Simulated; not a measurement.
`[CH3][SnH]([OH])[F]` + `OCS[SiH3]` → `[CH3][Sn]([OH])([OH])[F]` + `CS[SiH3]`  (redistribution)

Calculated with an electronic-structure code (gas phase, PBE0-D4/def2-TZVP geometries, no zero-point term in ΔE). CCSD(T)/CBS is the MP2 limit (def2-TZVPP, def2-QZVPP) plus CCSD(T) − MP2 in def2-TZVPP, frozen cores. Functionals use def2-TZVPP. HSE06 is defined as in plane-wave codes. def2 core potentials past Kr. For Sn outer-core shells are correlated without core-valence functions, which leaves a few kJ/mol of doubt a bond. One conformer a species, not always the lowest.

| level | ΔE (kcal/mol) | difference from CCSD(T)/CBS |
| --- | --- | --- |
| LDA (SPW92) | -23.3 | 6.7 |
| revPBE-D4 | -26.4 | 3.6 |
| B2PLYP | -29.3 | 0.7 |
| r2SCAN | -28.1 | 1.9 |
| HSE06 | -26.6 | 3.4 |
| HF/def2-SVP | -24.2 | 5.8 |
| CCSD(T)/def2-SVP | -25.0 | 5.0 |
| SCS-MP2/def2-TZVPP | -30.1 | -0.1 |
| CCSD/def2-TZVPP | -28.7 | 1.3 |
| CCSD(T)/def2-TZVPP | -28.7 | 1.3 |
| CCSD(T)/CBS | -30.0 | 0 |

Largest T1 diagnostic among the species: 0.014.

At CCSD(T), def2-SVP lies +5.0 kcal/mol from the extrapolated value and def2-TZVPP +1.3 kcal/mol. Leaving LDA and LC-ωPBE aside and taking each functional with its dispersion term where it has one, the values, not all of them listed here, spread over 2.9 kcal/mol, from B2PLYP to PBE-D4. LDA lies +3.1 kcal/mol from PBE without D4.

CCSD(T)/CBS has its own doubt, a few kJ/mol and more with outer-core shells, so smaller differences from it don't rank the levels.

Wall-clock times of runs on species here (9 to 10 atoms): revPBE-D4/def2-TZVPP single point (4 runs), 0.9 to 3 s each; LC-wPBE/def2-TZVPP single point (3 runs), 1.2 to 3.7 s each; MP2/def2-QZVPP single point (4 runs), 6.5 to 30 s each; PBE0-D4/def2-TZVP vibrational analysis (4 runs), 39 s to 3 min each. They ran on 2 to 4 threads of Arm Neoverse V1 or Arm Neoverse V2 (where recorded). Some hosts were shared with other jobs. The program was a development build.
